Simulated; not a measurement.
A structure relaxed at PBE-D4/def2-SVP, charge 0, singlet:

```xyz
43

Co   -0.014   -0.047    0.048
S     1.761   -0.064   -1.327
C     3.268   -0.041   -0.541
C     4.446   -0.008   -1.492
C     3.557   -0.036    0.834
C     2.716   -0.060    1.960
C     3.388   -0.021    3.317
S     1.020   -0.101    2.040
H     5.232   -0.723   -1.172
H     4.143   -0.247   -2.529
H     4.902    1.005   -1.494
H     4.635   -0.015    1.072
H     4.184   -0.792    3.381
H     2.666   -0.185    4.139
H     3.873    0.967    3.474
S    -1.244    0.257   -1.806
C    -1.671   -1.174   -2.617
C    -2.465   -0.938   -3.885
C    -1.381   -2.509   -2.285
C    -0.676   -3.066   -1.204
C    -0.536   -4.573   -1.181
S     0.084   -2.290    0.102
H    -3.329   -1.633   -3.944
H    -2.835    0.102   -3.950
H    -1.825   -1.130   -4.773
H    -1.782   -3.252   -2.997
H    -1.526   -5.059   -1.309
H    -0.083   -4.930   -0.238
H     0.106   -4.909   -2.024
S     0.225    2.185    0.059
C    -1.032    3.030    0.831
C    -0.865    4.534    0.791
C    -2.179    2.532    1.473
C    -2.634    1.218    1.676
C    -3.954    1.054    2.400
S    -1.928   -0.253    1.204
H    -1.094    4.984    1.778
H     0.160    4.825    0.491
H    -1.573    4.973    0.055
H    -2.839    3.311    1.893
H    -3.948    1.623    3.354
H    -4.175   -0.007    2.619
H    -4.782    1.461    1.780
```

**Question.** Give its formula, name or SMILES and point group.

**Answer.** Co(sacsac)3 (C15H21CoS6). Point group C3 (tolerance 0.1 Å).

**Question.** Summarise the bond lengths by kind (pairs closer than 1.2 times the sum of covalent radii, bridged metal pairs left out).

**Answer.** 12 × C–C 1.41 to 1.51 Å; 6 × C–S 1.70 Å; 6 × Co–S 2.24 to 2.25 Å; 21 × C–H 1.10 to 1.11 Å. The metal has 6 neighbours: S 2.25 Å, S 2.25 Å, S 2.25 Å, S 2.25 Å, S 2.24 Å, S 2.24 Å.

Single mean-field runs in def2-SVP are fitted with def2-universal-jkfit.

Time and hardware: the PBE-D4/def2-SVP relaxation behind this (43 atoms in its input) took 45 s (wall time) on one NVIDIA H100 GPU, with 2 threads of AMD EPYC 7R13. Command: `dft run in.yaml --threads 2 --pin off --events-out ev --progress --plain --max-ram 20480MiB --backend cuda --devices 0, --max-vram 18GiB`. The host and GPU were shared, and the program was a development build.
